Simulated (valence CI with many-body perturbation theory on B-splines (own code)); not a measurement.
Results of a calculation; reference values are marked as such.
## Energy levels of Pa⁵⁸⁺

Level of theory: configuration interaction combined with many-body perturbation theory (CI+MBPT): five valence electrons over a frozen Dirac-Fock core [Ar] 3d10, radial functions for each j: 11 s, 11 p, 10 d, 8 f, 5 g, 2 h, with the one-electron correlation potential Σ1 (screened to all orders), the two-electron term Σ2, the three-electron term Σ3, Breit, model QED; selected single and double excitations, second order for the rest, scaled by the run's own slope (own B-spline code, finite nucleus).

No measured spectrum was set against this ion. As an estimate, large intervals hold to a few tenths of a per cent, small ones and those within an open d or f shell to about a per cent. Among the levels kept, up to 2000 cm⁻¹ of a level comes from second order outside the variational space, and about a tenth of that is noise between levels of different J, which matters for small intervals.

Levels 91 to 135 of 183, with energies above the lowest level, (4s^2 4p1/2^2 4p3/2) J=3/2. "Leading %" is the weight of the configuration and term that name the level; weights of strongly mixed levels are sums over their largest components and can fall short, so below about 35 % the name and the second component can differ from the true leading terms, or belong to a minority configuration. In the jj column 3d3/2^4 stands for four electrons in 3d with j = 3/2.

```
No.  Configuration  Term     J  E (eV)  Leading %       g  Second component                     Leading jj
 91       4s²4p²4d    ²P   3/2  880.38         44   1.201  26 % 4s²4p²4d ²D      4s^2 4p3/2^2 4d5/2 (96 %)
 92       4s²4p²4d    ²D   5/2  885.64         51   1.184  20 % 4s²4p²4d ⁴P      4s^2 4p3/2^2 4d5/2 (95 %)
 93            4p⁵   ²P°   3/2  892.15         79   1.299   7 % 4s4p³4d ²P°         4p1/2^2 4p3/2^3 (79 %)
 94        4s4p³4d   ⁶D°   3/2  919.34         35   1.295  24 % 4s4p³4d ⁴D°  4s 4p1/2 4p3/2^2 4d3/2 (89 %)
 95        4s4p³4d   ⁶D°   1/2  919.53         46   2.151  20 % 4s4p³4d ⁴D°  4s 4p1/2 4p3/2^2 4d3/2 (97 %)
 96        4s4p³4d   ⁴F°   5/2  921.48         37   1.226  26 % 4s4p³4d ⁶D°  4s 4p1/2 4p3/2^2 4d3/2 (95 %)
 97       4s4p²4d²    ⁴F   7/2  926.42         25   1.198  14 % 4s4p²4d² ⁶G  4s 4p1/2^2 4d3/2 4d5/2 (88 %)
 98       4s4p²4d²    ⁴F   5/2  928.92         20   1.208  12 % 4s4p²4d² ⁶G  4s 4p1/2^2 4d3/2 4d5/2 (90 %)
 99        4s4p³4d   ⁴G°   7/2  929.53         33   1.188  24 % 4s4p³4d ⁴F°  4s 4p1/2 4p3/2^2 4d3/2 (95 %)
100       4s4p²4d²    ²G   9/2  932.27         18   1.162  12 % 4s4p²4d² ⁴F  4s 4p1/2^2 4d3/2 4d5/2 (76 %)
101       4s4p²4d²    ⁴P   3/2  932.56         27   1.550  24 % 4s4p²4d² ⁶D  4s 4p1/2^2 4d3/2 4d5/2 (95 %)
102       4s4p²4d²    ⁴H   7/2  938.91         19   0.944  18 % 4s4p²4d² ²G  4s 4p1/2^2 4d3/2 4d5/2 (80 %)
103        4s4p³4d   ²G°   9/2  939.44         43   1.156  41 % 4s4p³4d ⁴G°  4s 4p1/2 4p3/2^2 4d3/2 (96 %)
104       4s4p²4d²    ²F   5/2  941.62         26   1.067  13 % 4s4p²4d² ⁴G  4s 4p1/2^2 4d3/2 4d5/2 (92 %)
105        4s4p³4d   ⁴F°   3/2  942.90         53   0.714  22 % 4s4p³4d ²D°  4s 4p1/2 4p3/2^2 4d3/2 (94 %)
106       4s4p²4d²    ²P   3/2  943.27         11   1.050   9 % 4s4p²4d² ⁴F  4s 4p1/2^2 4d3/2 4d5/2 (80 %)
107        4s4p³4d   ⁴P°   5/2  949.44         28   1.341  21 % 4s4p³4d ⁴D°  4s 4p1/2 4p3/2^2 4d3/2 (94 %)
108       4s4p²4d²    ²P   1/2  949.60         34   1.232  21 % 4s4p²4d² ⁴D  4s 4p1/2^2 4d3/2 4d5/2 (95 %)
109        4s4p³4d   ⁴D°   1/2  951.06         66   0.542   8 % 4s4p³4d ²S°  4s 4p1/2 4p3/2^2 4d3/2 (90 %)
110        4s4p³4d   ⁴D°   7/2  951.14         33   1.232  25 % 4s4p³4d ²F°  4s 4p1/2 4p3/2^2 4d3/2 (90 %)
111        4s4p³4f    ⁴F   7/2  951.53         26   1.141   14 % 4s4p³4f ⁶F  4s 4p1/2^2 4p3/2 4f5/2 (86 %)
112        4s4p³4f    ⁴F   5/2  952.37         27   1.053   19 % 4s4p³4f ⁶F  4s 4p1/2^2 4p3/2 4f5/2 (90 %)
113        4s4p³4d   ⁴P°   3/2  952.75         33   1.494  25 % 4s4p³4d ⁴S°  4s 4p1/2 4p3/2^2 4d3/2 (95 %)
114        4s4p³4f    ⁴D   3/2  955.29         30   0.981   23 % 4s4p³4f ⁶F  4s 4p1/2^2 4p3/2 4f5/2 (84 %)
115        4s4p³4f    ⁴D   1/2  955.55         57  -0.055   27 % 4s4p³4f ⁶F  4s 4p1/2^2 4p3/2 4f5/2 (98 %)
116        4s4p³4d   ⁴F°   3/2  957.14         29   0.923  22 % 4s4p³4d ⁴D°  4s 4p1/2 4p3/2^2 4d3/2 (96 %)
117        4s4p³4d   ²F°   5/2  957.96         28   1.058  22 % 4s4p³4d ⁴F°  4s 4p1/2 4p3/2^2 4d3/2 (95 %)
118        4s4p³4d   ²F°   5/2  959.74         31   1.011  16 % 4s4p³4d ⁴G°  4s 4p1/2 4p3/2^2 4d3/2 (96 %)
119        4s4p³4f    ⁴G   9/2  959.76         21   1.226   20 % 4s4p³4f ⁶F  4s 4p1/2^2 4p3/2 4f5/2 (55 %)
120        4s4p³4d   ²G°   7/2  959.89         61   1.038   9 % 4s4p³4d ²F°  4s 4p1/2 4p3/2^2 4d3/2 (95 %)
121        4s4p³4f    ²F   5/2  968.64         30   0.942   13 % 4s4p³4f ⁴G  4s 4p1/2^2 4p3/2 4f5/2 (72 %)
122        4s4p³4f    ⁴G  11/2  969.15         50   1.277   27 % 4s4p³4f ⁶F  4s 4p1/2^2 4p3/2 4f7/2 (98 %)
123        4s4p³4f    ²F   7/2  970.77         30   1.167   11 % 4s4p³4f ⁴F  4s 4p1/2^2 4p3/2 4f7/2 (80 %)
124        4s4p³4d   ²P°   1/2  972.42         46   0.835  25 % 4s4p³4d ⁴D°  4s 4p1/2 4p3/2^2 4d3/2 (92 %)
125        4s4p³4f    ⁴F   9/2  973.15         28   1.232   21 % 4s4p³4f ²G  4s 4p1/2^2 4p3/2 4f7/2 (57 %)
126        4s4p³4d   ²P°   3/2  973.89         29   1.275  21 % 4s4p³4d ⁴D°  4s 4p1/2 4p3/2^2 4d3/2 (89 %)
127        4s4p³4f    ⁴F   3/2  975.65         34   0.787   27 % 4s4p³4f ²D  4s 4p1/2^2 4p3/2 4f5/2 (88 %)
128        4s4p³4d   ²F°   5/2  977.62         32   1.042  16 % 4s4p³4d ²D°  4s 4p1/2 4p3/2^2 4d3/2 (88 %)
129        4s4p³4d   ⁶D°   9/2  977.63         46   1.368  24 % 4s4p³4d ⁴G°  4s 4p1/2 4p3/2^2 4d5/2 (98 %)
130        4s4p³4f    ²F   5/2  978.57         32   1.062   17 % 4s4p³4f ²D  4s 4p1/2^2 4p3/2 4f7/2 (75 %)
131        4s4p³4f    ⁴H   7/2  978.74         15   1.014   15 % 4s4p³4f ²G  4s 4p1/2^2 4p3/2 4f5/2 (61 %)
132        4s4p³4d   ²P°   1/2  978.90         35   0.926  17 % 4s4p³4d ⁴D°  4s 4p1/2 4p3/2^2 4d3/2 (90 %)
133        4s4p³4d   ²D°   3/2  980.43         19   1.097  12 % 4s4p³4d ⁴D°  4s 4p1/2 4p3/2^2 4d3/2 (81 %)
134        4s4p³4d   ⁴D°   7/2  980.70         48   1.366  20 % 4s4p³4d ⁶D°  4s 4p1/2 4p3/2^2 4d5/2 (94 %)
135        4s4p³4f    ²D   3/2  985.03         42   0.846   22 % 4s4p³4f ⁴F  4s 4p1/2^2 4p3/2 4f7/2 (86 %)
```

Where two levels of one J and parity lie close, their mixing, g and order are uncertain.

The calculation behind this took 9.3 min of wall time on one thread of Arm Neoverse N1. The host was shared, so the time is rough.
